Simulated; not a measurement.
Species: In IV. Configuration: [Ar] 3d10 4s2 4p5.75 4d10 5p0.25 (fractional occupations, a model configuration).

Method: scalar-relativistic Kohn-Sham, PBE, spin-polarised, spherical densities, point nucleus; open shells are filled with parallel spins first (spin-orbit coupling, left out, can overturn this in heavy ions); computed with a radial shooting solver on a logarithmic mesh with Libxc functionals.

Energy parts (eV):
| part | energy |
|---|---|
| total | -159973.669 |
| kinetic | 166745.916 |
| electron-nucleus | -385350.529 |
| Hartree | 62947.361 |
| exchange-correlation | -4316.418 |

Orbitals (lengths in bohr, moments of r in powers of bohr; <r^-3> diverges for s and p1/2; r(max) is where P^2 peaks; r(90%) holds 90 % of the orbital's charge):
| orbital | occ. | eigenvalue (eV) | r(90%) | <r^-3> | r(max) | <1/r> |
|---|---|---|---|---|---|---|
| 1s up | 1 | -27787.41 | 0.0534 | - | 0.01922 | 51.86 |
| 1s down | 1 | -27787.34 | 0.0534 | - | 0.01922 | 51.86 |
| 2s up | 1 | -4188.019 | 0.199 | - | 0.1086 | 11.82 |
| 2s down | 1 | -4187.976 | 0.199 | - | 0.1086 | 11.82 |
| 2p up | 3 | -3762.274 | 0.183 | 4374 | 0.08692 | 11.38 |
| 2p down | 3 | -3762.205 | 0.183 | 4374 | 0.08692 | 11.38 |
| 3s up | 1 | -820.8862 | 0.513 | - | 0.3155 | 4.182 |
| 3s down | 1 | -820.8157 | 0.513 | - | 0.3155 | 4.182 |
| 3p up | 3 | -681.4594 | 0.522 | 800.8 | 0.3088 | 3.982 |
| 3p down | 3 | -681.3790 | 0.522 | 800.8 | 0.3088 | 3.982 |
| 3d up | 5 | -465.0143 | 0.512 | 109.9 | 0.2582 | 3.754 |
| 3d down | 5 | -464.9324 | 0.512 | 110.0 | 0.2582 | 3.754 |
| 4s up | 1 | -151.6282 | 1.23 | - | 0.7694 | 1.636 |
| 4s down | 1 | -151.3149 | 1.23 | - | 0.7694 | 1.635 |
| 4p up | 3 | -109.9817 | 1.35 | 140.9 | 0.8152 | 1.482 |
| 4p down | 2.75 | -109.6819 | 1.35 | 140.8 | 0.8154 | 1.481 |
| 4d up | 5 | -49.8132 | 1.77 | 12.96 | 0.9256 | 1.168 |
| 4d down | 5 | -49.5403 | 1.77 | 12.95 | 0.9261 | 1.167 |
| 5s up | 0 | -34.0080 | 3.19 | - | 1.970 | 0.5843 |
| 5s down | 0 | -33.6733 | 3.16 | - | 1.969 | 0.5867 |
| 5p up | 0.25 | -25.5235 | 3.76 | 15.88 | 2.302 | 0.4913 |
| 5p down | 0 | -25.0990 | 3.71 | 16.27 | 2.296 | 0.4962 |

The highest occupied level is 5p up at -25.524 eV. The configuration is held as typed, so some empty levels lie below it. The density falls to 0.001 e/bohr^3 at r = 3.19 bohr.

Run time: the run behind this took 0.21 s of wall time on one thread (processor not recorded).
